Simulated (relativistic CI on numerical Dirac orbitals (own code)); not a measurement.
**Electric-dipole lines of Hs99+**

Method of calculation: Dirac-Coulomb-Breit CI, KLI orbitals optimised for each configuration, a model potential for QED, unscaled Slater integrals (own radial code, finite nucleus).

CI space (outside the closed core 1s2): 2s²2p⁵, 2s2p⁶, 2s²2p⁴3s, 2s²2p⁴3p, 2s²2p⁴3d, 2p⁶3s, 2p⁶3p, 2s2p⁵3s, 2p⁶3d, 2s2p⁵3p, 2s²2p⁴4s, 2s²2p⁴4p, 2s2p⁵3d, 2s²2p⁴4d, 2s²2p³3s², 2s²2p⁴4f. Levels of other configurations are missing.

| λ vac (Å) | Lower | Upper | A (s⁻¹) | gf | Branching (%) |
| --- | --- | --- | --- | --- | --- |
| 0.4192 | 2s²2p⁵ ²P°3/2 [1] | 2s²2p⁴3d ²D3/2 [89] | 1.00e+16 | 1.06e+00 | 96.8 |
| 0.4194 | 2s²2p⁵ ²P°3/2 [1] | 2s²2p⁴3d ²F5/2 [88] | 7.00e+15 | 1.11e+00 | 99.0 |
| 0.4470 | 2s²2p⁵ ²P°3/2 [1] | 2s²2p⁴4d ²D5/2 [61] | 3.23e+15 | 5.81e-01 | 82.3 |
| 0.5872 | 2s²2p⁵ ²P°1/2 [2] | 2s²2p⁴3d ²P1/2 [101] | 7.35e+15 | 7.60e-01 | 86.2 |
| 0.5873 | 2s²2p⁵ ²P°3/2 [1] | 2s²2p⁴3d ²D5/2 [25] | 4.32e+15 | 1.34e+00 | 99.9 |
| 0.5873 | 2s²2p⁵ ²P°1/2 [2] | 2s²2p⁴3d ²P1/2 [100] | 6.65e+15 | 6.88e-01 | 86.6 |
| 0.5874 | 2s²2p⁵ ²P°1/2 [2] | 2s²2p⁴3d ²D3/2 [99] | 1.37e+16 | 2.84e+00 | 99.9 |
| 0.5876 | 2s2p⁶ ²S1/2 [3] | 2s2p⁵3d ²P°3/2 [119] | 9.77e+15 | 2.02e+00 | 86.9 |
| 0.5893 | 2s²2p⁵ ²P°3/2 [1] | 2s²2p⁴3d ²P3/2 [24] | 9.65e+15 | 2.01e+00 | 100.0 |
| 0.5894 | 2s²2p⁵ ²P°3/2 [1] | 2s²2p⁴3d ²D5/2 [23] | 8.80e+15 | 2.75e+00 | 100.0 |
| 0.5908 | 2s2p⁶ ²S1/2 [3] | 2s2p⁵3d ²P°1/2 [116] | 1.38e+16 | 1.45e+00 | 94.6 |
| 0.5918 | 2s2p⁶ ²S1/2 [3] | 2s2p⁵3d ²D°3/2 [115] | 4.32e+15 | 9.08e-01 | 84.2 |
| 1.2660 | 2s²2p⁴3s ⁴P5/2 [4] | 2s2p⁵3s ⁴P°5/2 [40] | 5.83e+14 | 8.41e-01 | 92.0 |
| 1.6597 | 2s²2p⁴3p ⁴D°7/2 [10] | 2s²2p⁴4d ⁴F9/2 [58] | 6.85e+14 | 2.83e+00 | 98.7 |
| 1.6599 | 2s²2p⁴3p ²D°5/2 [11] | 2s²2p⁴4d ²F7/2 [59] | 5.30e+14 | 1.75e+00 | 76.2 |
| 1.7029 | 2s²2p⁴3d ²F7/2 [15] | 2s²2p⁴4f ²G°9/2 [63] | 1.39e+15 | 6.06e+00 | 92.8 |
| 1.7035 | 2s²2p⁴3d ²D3/2 [19] | 2s²2p⁴4f ²F°5/2 [74] | 1.30e+15 | 3.40e+00 | 86.2 |
| 1.7037 | 2s²2p⁴3d ⁴D5/2 [16] | 2s²2p⁴4f ²G°7/2 [64] | 1.06e+15 | 3.69e+00 | 70.4 |
| 1.7037 | 2s²2p⁴3d ⁴D3/2 [17] | 2s²2p⁴4f ²F°5/2 [65] | 7.73e+14 | 2.02e+00 | 51.9 |
| 1.8025 | 2s²2p⁴3d ⁴F9/2 [20] | 2s²2p⁴4f ⁴G°11/2 [69] | 1.39e+15 | 8.14e+00 | 99.4 |
| 1.8026 | 2s²2p⁴3d ²F7/2 [21] | 2s²2p⁴4f ²G°9/2 [70] | 1.21e+15 | 5.91e+00 | 86.9 |
| 1.8075 | 2s²2p⁴3d ²D5/2 [25] | 2s²2p⁴4f ²F°7/2 [75] | 1.37e+15 | 5.37e+00 | 96.5 |
| 1.8177 | 2s²2p⁴3d ²D5/2 [23] | 2s²2p⁴4f ²F°7/2 [71] | 1.04e+15 | 4.14e+00 | 72.0 |
| 1.8177 | 2s²2p⁴3d ²P3/2 [24] | 2s²2p⁴4f ²D°5/2 [73] | 8.91e+14 | 2.65e+00 | 61.4 |
| 4.3499 | 2s²2p⁴3s ²S1/2 [6] | 2s²2p⁴3p ²P°3/2 [14] | 8.42e+13 | 9.55e-01 | 85.0 |
| 4.3746 | 2s²2p⁴3s ⁴P5/2 [4] | 2s²2p⁴3p ²D°5/2 [11] | 4.98e+13 | 8.57e-01 | 50.4 |
| 4.3770 | 2s²2p⁴3s ⁴P5/2 [4] | 2s²2p⁴3p ⁴D°7/2 [10] | 9.38e+13 | 2.16e+00 | 94.7 |
| 4.4063 | 2s²2p⁴3p ²D°5/2 [7] | 2s²2p⁴3d ²F7/2 [15] | 6.74e+13 | 1.57e+00 | 99.9 |
| 10.713 | 2s²2p⁴4s ⁴P5/2 [26] | 2s²2p⁴4p ⁴D°7/2 [44] | 2.22e+13 | 3.05e+00 | 12.0 |
| 10.835 | 2s²2p⁴4p ²D°5/2 [28] | 2s²2p⁴4d ²F7/2 [50] | 1.93e+13 | 2.72e+00 | 3.4 |

Terms are leading LS components. Brackets give the number of a level in order of energy, since labels repeat. The list gives strong lines, with weight on those to low levels, without lines whose two gauges differ by over a factor of 2.5, among the lowest 132 of 205 levels, so that lines to higher ones, which can be the strongest, are missing. Levels whose partners in the same complex of configurations lie outside the list can be far off, and so can their lines. Rates are taken at the computed energies, electric ones in the length gauge.

At this charge energies of transitions that change n are usually good to better than 1 %, and those within a shell (Δn = 0) to a few per cent.

LS names give the leading component of a level, which can be under half, so a name can repeat, a term be missing and a line seem to break the LS rules.

Cost: the calculation behind this needed 0.42 s (wall time) on one thread (processor not recorded).
